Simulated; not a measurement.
WSMe4 (C₄H₁₂SW). Total charge 0; singlet. Geometry PBE0-D4/def2-SVP, basis def2-TZVP.

```xyz
18

W    -0.6701    0.0409    0.0261
S    -2.7967    0.1712    0.1098
C     0.2398    1.9764   -0.0369
H    -0.1268    2.5300   -0.9161
H     1.3383    1.9064   -0.0898
H    -0.0402    2.5517    0.8599
C     0.0409   -0.0348   -1.9905
H     1.1396   -0.1110   -2.0305
H    -0.2761    0.8696   -2.5339
H    -0.3979   -0.9044   -2.5057
C     0.0001   -1.9911    0.0278
H    -0.4186   -2.5236   -0.8410
H    -0.3601   -2.5000    0.9362
H     1.0996   -2.0556   -0.0075
C     0.1995    0.0204    1.9810
H    -0.1834   -0.8407    2.5516
H    -0.0868    0.9349    2.5247
H     1.2989   -0.0402    1.9347
```

```
run  HOMO (eV)  LUMO (eV)
  A      -8.27      -1.97
  B      -7.04      -3.40
  C      -7.26      -3.17
  D      -9.41      -0.98
  E      -6.12      -4.18
  F      -6.37      -3.98
```

In the def2 sets W takes a core potential; there is no spin–orbit coupling. B3LYP takes the VWN-RPA correlation.

Task: The runs used B3LYP, BHLYP, PBE, PBE0, r2SCAN, ωB97M-V. Estimate which is which.

Result: A BHLYP (50 % exact exchange); B B3LYP (20 % exact exchange); C PBE0 (25 % exact exchange); D ωB97M-V (range-separated); E PBE (0 % exact exchange); F r2SCAN (0 % exact exchange). Exact exchange lowers occupied and raises empty levels; among semilocal functionals meta-GGAs tend to open the gap a little, and such runs are hard to tell apart. The gap grows from 1.94 eV (PBE) to 8.44 eV (ωB97M-V).

Cost: 6 timed runs behind this (inputs of 18 atoms) took 2.3 to 11 s of wall time each (median 4.1 s), on 4 threads of Intel Xeon Platinum 8581C. Of these: PBE0-D4/def2-TZVP single point, 6 s; wB97M-V/def2-TZVP single point, 11 s. Launch command: `dft run in.yaml --threads 4 --pin off --events-out ev --progress --plain --max-ram 4787MiB`. The times give a sense of scale, and aren't a controlled comparison. The hosts were shared, and the program was a development build.
